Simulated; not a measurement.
C16H8ClCoN8⁻, that is CoCl tetraazaporphyrin with one electron more. The state is a doublet with charge -1. Geometry PBE-D4/def2-SVP, that of the neutral singlet; atoms count from 1.

```xyz
34

C     3.850    0.975   -1.317
C     3.256    2.198   -1.441
C     1.865    2.032   -1.048
N     1.006    3.040   -1.035
C    -0.255    2.862   -0.671
C    -1.220    3.951   -0.644
C    -2.400    3.422   -0.207
C    -2.162    2.007    0.036
N    -3.107    1.196    0.489
C    -2.864   -0.088    0.703
C    -3.882   -1.002    1.200
C    -3.288   -2.226    1.322
C    -1.905   -2.066    0.900
N    -1.038   -3.067    0.915
C     0.217   -2.895    0.527
C     1.191   -3.976    0.536
C     2.372   -3.446    0.099
C     2.125   -2.040   -0.178
N     3.076   -1.223   -0.605
C     2.825    0.055   -0.848
N     1.614    0.712   -0.715
N     0.798   -1.727    0.064
N    -1.671   -0.761    0.500
N    -0.855    1.678   -0.277
H     4.884    0.669   -1.514
H     3.676    3.157   -1.766
H    -0.972    4.977   -0.937
H    -3.372    3.901   -0.047
H    -4.911   -0.693    1.412
H    -3.704   -3.181    1.659
H     0.947   -4.998    0.846
H     3.348   -3.921   -0.042
Co    0.004    0.004    0.017
Cl    0.553    0.474    2.069
```

Single mean-field runs in def2-TZVP are fitted with def2-universal-jkfit.

Estimate the Mulliken populations of the heavy atoms from the PBE0/def2-TZVP orbitals of the program.


```json
{"atom": "C1", "charge (e)": "-0.21", "spin (α − β)": "0.00", "d electrons": "–"}
{"atom": "C2", "charge (e)": "-0.21", "spin (α − β)": "0.00", "d electrons": "–"}
{"atom": "C3", "charge (e)": "0.21", "spin (α − β)": "-0.01", "d electrons": "–"}
{"atom": "N4", "charge (e)": "-0.23", "spin (α − β)": "0.01", "d electrons": "–"}
{"atom": "C5", "charge (e)": "0.21", "spin (α − β)": "-0.01", "d electrons": "–"}
{"atom": "C6", "charge (e)": "-0.21", "spin (α − β)": "0.00", "d electrons": "–"}
{"atom": "C7", "charge (e)": "-0.21", "spin (α − β)": "0.00", "d electrons": "–"}
{"atom": "C8", "charge (e)": "0.21", "spin (α − β)": "-0.01", "d electrons": "–"}
{"atom": "N9", "charge (e)": "-0.23", "spin (α − β)": "0.01", "d electrons": "–"}
{"atom": "C10", "charge (e)": "0.21", "spin (α − β)": "-0.01", "d electrons": "–"}
{"atom": "C11", "charge (e)": "-0.21", "spin (α − β)": "0.00", "d electrons": "–"}
{"atom": "C12", "charge (e)": "-0.21", "spin (α − β)": "0.00", "d electrons": "–"}
{"atom": "C13", "charge (e)": "0.21", "spin (α − β)": "-0.01", "d electrons": "–"}
{"atom": "N14", "charge (e)": "-0.23", "spin (α − β)": "0.01", "d electrons": "–"}
{"atom": "C15", "charge (e)": "0.21", "spin (α − β)": "-0.01", "d electrons": "–"}
{"atom": "C16", "charge (e)": "-0.21", "spin (α − β)": "0.00", "d electrons": "–"}
{"atom": "C17", "charge (e)": "-0.21", "spin (α − β)": "0.00", "d electrons": "–"}
{"atom": "C18", "charge (e)": "0.21", "spin (α − β)": "-0.01", "d electrons": "–"}
{"atom": "N19", "charge (e)": "-0.23", "spin (α − β)": "0.01", "d electrons": "–"}
{"atom": "C20", "charge (e)": "0.21", "spin (α − β)": "-0.01", "d electrons": "–"}
{"atom": "N21", "charge (e)": "0.03", "spin (α − β)": "0.00", "d electrons": "–"}
{"atom": "N22", "charge (e)": "0.03", "spin (α − β)": "0.00", "d electrons": "–"}
{"atom": "N23", "charge (e)": "0.03", "spin (α − β)": "0.00", "d electrons": "–"}
{"atom": "N24", "charge (e)": "0.03", "spin (α − β)": "0.00", "d electrons": "–"}
{"atom": "Co33", "charge (e)": "-0.26", "spin (α − β)": "0.96", "d electrons": "7.65"}
{"atom": "Cl34", "charge (e)": "-0.59", "spin (α − β)": "0.14", "d electrons": "–"}
```
Mulliken values depend strongly on the basis.

Where does the spin sit?

Summed by element: C -0.13, N 0.03, H 0.00, Co 0.96, Cl 0.14, of 1 unpaired in all. Largest on single atoms: Co33 0.96, Cl34 0.14, C13 -0.01.

And the Mayer bond orders between heavy atoms (over 0.3)?

N21–Co33 0.71 (1.90 Å); N22–Co33 0.71 (1.90 Å); N23–Co33 0.71 (1.90 Å); N24–Co33 0.71 (1.90 Å); Co33–Cl34 0.70 (2.18 Å); C1–C2 1.63 (1.37 Å); C1–C20 1.09 (1.45 Å); C2–C3 1.09 (1.45 Å); C3–N4 1.47 (1.32 Å); C3–N21 1.25 (1.38 Å); N4–C5 1.47 (1.32 Å); C5–C6 1.09 (1.45 Å); C5–N24 1.25 (1.38 Å); C6–C7 1.63 (1.37 Å); C7–C8 1.09 (1.45 Å); C8–N9 1.47 (1.32 Å); C8–N24 1.25 (1.38 Å); N9–C10 1.47 (1.32 Å); C10–C11 1.09 (1.45 Å); C10–N23 1.25 (1.38 Å); C11–C12 1.63 (1.37 Å); C12–C13 1.09 (1.45 Å); C13–N14 1.47 (1.32 Å); C13–N23 1.25 (1.38 Å); N14–C15 1.47 (1.32 Å); C15–C16 1.09 (1.45 Å); C15–N22 1.25 (1.38 Å); C16–C17 1.63 (1.37 Å); C17–C18 1.09 (1.45 Å); C18–N19 1.47 (1.32 Å); C18–N22 1.25 (1.38 Å); N19–C20 1.47 (1.32 Å); C20–N21 1.25 (1.38 Å).
